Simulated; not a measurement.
The numbers below are computed, except where a source is named.
Problem. The table gives one normalised radial function P(r) = r R(r) of Mt in [Rn] 5f14 6d(up 3.5, down 3.5) 7s2 (r in bohr). Code: a radial shooting solver on a logarithmic mesh with Libxc functionals. Model: non-relativistic Kohn-Sham, TPSS, spin-polarised, spherical densities, point nucleus; meta-GGA in the generalised Kohn-Sham scheme; relativity is left out, which matters for an element this heavy.

r               P
0.0008759   0.0011
0.001216    0.0020
0.001675    0.0037
0.002306    0.0068
0.003176    0.0123
0.004409    0.0222
0.006071    0.0383
0.008361    0.0637
0.01151     0.1006
0.01586     0.1469
0.02201     0.1912
0.03031     0.2010
0.04174     0.1336
0.05749    -0.0332
0.0798     -0.2326
0.1099     -0.2552
0.1513      0.0303
0.2084      0.3639
0.287       0.2129
0.3984     -0.3817
0.5487     -0.4916
0.7556      0.2208
1.041       0.9336
1.445       0.9466
1.989       0.5154
2.74        0.1643
3.773       0.0292
5.195       0.0024
7.212       0.0001
9.932       0.0000

Which n and l does it have? It may be an empty orbital.

Solution. n = 6, l = 1: the number of nodes gives n - l - 1 = 4, the rise at small r (about r^(l+1)) gives l, and the extent must fit the shell. The curve is that of 6p. 6p: eigenvalue -44.519 eV, 4 radial nodes at r = 0.0545, 0.148, 0.325, 0.697 bohr, <r> = 1.36 bohr, 90 % of the charge inside 1.95 bohr.

Run time: the calculation behind this took 0.3 s (wall time) on one thread (processor not recorded).
